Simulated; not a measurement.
Two members of one family (Series Nb(Se)X3), computed with an electronic-structure code in the gas phase; def2 core potentials for Nb, no spin–orbit coupling. The two geometries come from different levels. Binding counts from free atoms in the multiplicity of their measured ground term, without zero-point energy. Names give formal oxidation states. The structures are stationary points that may keep the symmetry of their start.

First: NbSe(OSiH3)3 (singlet, charge 0, PBE-D4/def2-SVP geometry).

Cartesian coordinates in Å:
```
Nb 0.148 -0.102 0.176
Se 1.552 -1.048 1.751
O -1.377 -1.212 0.002
Si -2.378 -2.545 0.310
H -1.696 -3.463 1.284
H -2.634 -3.255 -0.989
H -3.674 -2.045 0.880
O 1.090 0.006 -1.463
Si 2.406 -0.189 -2.513
H 3.570 -0.755 -1.750
H 2.758 1.154 -3.086
H 2.000 -1.122 -3.618
O -0.341 1.623 0.784
Si -0.350 2.951 1.837
H 0.477 2.631 3.049
H -1.772 3.233 2.233
H 0.220 4.137 1.111
```

```tsv
level	HOMO (eV)	LUMO (eV)	gap (eV)	binding per atom (eV)
revPBE-D4/def2-TZVP	-5.88	-2.52	3.36	3.75
r2SCAN-D4/def2-TZVP	-6.21	-2.54	3.66	3.81
PBE0-D4/def2-SVP	-6.95	-1.76	5.19	3.73
PBE0-D4/def2-TZVP	-7.01	-1.87	5.14	3.73
r2SCAN0-D4/def2-TZVP	-7.19	-1.84	5.35	3.71
```

Metal–donor distances: 1 × Se 2.31 Å, 3 × O 1.89 Å.

Second: NbSe(OEt)3 (singlet, charge 0, r2SCAN-D4/def2-SVP geometry).

```xyz
26

Nb   -0.0385   -0.0088   -0.0944
Se    0.8960    0.4038    1.9785
O    -1.9056   -0.0850    0.0797
C    -3.0404    0.0345    0.9149
C    -3.1952    1.4494    1.4352
H    -3.9221   -0.2658    0.3204
H    -2.9436   -0.6805    1.7523
H    -4.0879    1.5264    2.0762
H    -2.3143    1.7362    2.0302
H    -3.3038    2.1610    0.6017
O     0.6156   -1.6478   -0.7360
C     1.3988   -2.7987   -0.4897
C     0.7986   -3.6477    0.6131
H     1.4619   -3.3661   -1.4353
H     2.4239   -2.4812   -0.2224
H     1.4144   -4.5449    0.7850
H     0.7497   -3.0754    1.5522
H    -0.2188   -3.9718    0.3445
O     0.4421    1.3774   -1.2657
C     1.1793    2.5665   -1.4730
C     2.6709    2.3080   -1.4119
H     0.8880    2.9689   -2.4602
H     0.8801    3.3087   -0.7100
H     3.2294    3.2413   -1.5849
H     2.9505    1.9147   -0.4219
H     2.9709    1.5770   -2.1784
```

Task: Estimate the same table for the second.

Result: 
```tsv
level	HOMO (eV)	LUMO (eV)	gap (eV)	binding per atom (eV)
revPBE-D4/def2-TZVP	-5.62	-2.01	3.61	4.23
r2SCAN-D4/def2-TZVP	-5.94	-2.01	3.93	4.24
PBE0-D4/def2-SVP	-6.71	-1.26	5.45	4.28
PBE0-D4/def2-TZVP	-6.76	-1.37	5.39	4.23
r2SCAN0-D4/def2-TZVP	-6.94	-1.33	5.60	4.15
```

Metal–donor distances: 1 × Se 2.31 Å, 3 × O 1.88 Å.

Wall time of the runs: revPBE-D4/def2-TZVP single point (2 runs, 17 to 26 atoms), 7 to 13 s each; r2SCAN-D4/def2-TZVP single point (2 runs, 17 to 26 atoms), 14 to 25 s each; PBE0-D4/def2-TZVP single point (2 runs, 17 to 26 atoms), 15 to 45 s each; r2SCAN0-D4/def2-TZVP single point (2 runs, 17 to 26 atoms), 22 to 39 s each; PBE0-D4/def2-SVP single point (8 runs, 17 to 26 atoms), 6 to 69 s each; PBE-D4/def2-SVP relaxation (17 atoms), 39 s; r2SCAN-D4/def2-SVP relaxation (26 atoms), 3 min. They ran on 4 threads of Arm Neoverse V2. Launch command of the longest: `dft run in.yaml --threads 4 --pin off --events-out ev --progress --plain --max-ram 6963MiB`. The times give a sense of scale, and aren't a controlled comparison. The hosts were shared, so the times are rough. The program was a development build.
